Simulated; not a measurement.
Reactions of CH3BF2, SMILES `FBCF`.

Isolated molecules relaxed with PBE0-D4/def2-TZVP; ΔE leaves out vibrations. CCSD(T)/CBS is the MP2 limit (def2-TZVPP, def2-QZVPP) plus CCSD(T) − MP2 in def2-TZVPP, frozen cores. This one scheme is used for every species. Functionals use def2-TZVPP. Elements past krypton have def2 core potentials. For As, Sn outer-core shells are correlated without core-valence functions, which leaves a few kJ/mol of doubt a bond. Scalar relativity is left out up to krypton. One conformer a species, not always the lowest.

```json
{"reaction": "`FBCF` + H₂O → `OBCF` + H–F", "PBE0-D4 (kJ/mol)": "0", "ωB97X-V (kJ/mol)": "3"}
{"reaction": "`FBCF` + `CO[AsH2]` → `FB[AsH2]` + `COCF`", "PBE0-D4 (kJ/mol)": "-13", "ωB97X-V (kJ/mol)": "-7"}
{"reaction": "`FBCF` + `CC(=O)O` → `CC(=O)OBF` + `CF`", "PBE0-D4 (kJ/mol)": "-109", "ωB97X-V (kJ/mol)": "-112"}
{"reaction": "`FBCF` → `BC(F)F`", "PBE0-D4 (kJ/mol)": "213", "ωB97X-V (kJ/mol)": "208"}
{"reaction": "`FBCF` + NH₃ → `NBCF` + H–F", "PBE0-D4 (kJ/mol)": "-11", "ωB97X-V (kJ/mol)": "-5"}
{"reaction": "`FBCF` + `OCS` → `FBOCS` + `CF`", "PBE0-D4 (kJ/mol)": "-154", "ωB97X-V (kJ/mol)": "-156"}
{"reaction": "`FBCF` + `C=[N][SnH3]` → `C=NBF` + `F[CH2][SnH3]`", "PBE0-D4 (kJ/mol)": "-70", "ωB97X-V (kJ/mol)": "-61"}
{"reaction": "`FBCF` + CH₃OH → `COCF` + `BF`", "PBE0-D4 (kJ/mol)": "32", "ωB97X-V (kJ/mol)": "25"}
{"reaction": "`FBCF` + `N[SiH2][SiH3]` → `N[SiH]([SiH3])BF` + `CF`", "PBE0-D4 (kJ/mol)": "21", "ωB97X-V (kJ/mol)": "26"}
{"reaction": "`FBCF` + `BN=C` → `BN=CBCF` + H–F", "PBE0-D4 (kJ/mol)": "125", "ωB97X-V (kJ/mol)": "135"}
```

Q: Give the CCSD(T)/CBS values in the same order. (Estimate.)

A: The calculation gave: 0, -9, -117, 217, -11, -159, -60, 30, 23, 126 kJ/mol.

Largest T1 diagnostic: 0.016, for `BN=C`.

Wall-clock times of runs on species here (2 to 12 atoms): PBE0-D4/def2-TZVPP single point (24 runs), 0.15 to 7.5 s each on 2 to 4 threads; CCSD(T)/def2-QZVPP single point (7 runs), 0.75 to 87 s each on 2 threads, plus one NVIDIA H100 GPU for one of the runs; PBE0-D4/def2-TZVP relaxation (24 runs), 0.76 to 64 s each on 2 to 4 threads; PBE0-D4/def2-TZVP vibrational analysis (21 runs), 0.8 s to 5.4 min each on 2 to 4 threads. They ran on various AMD EPYC, Arm Neoverse and Intel Xeon processors (where recorded). Some hosts and some GPUs were shared with other jobs. The program was a development build.
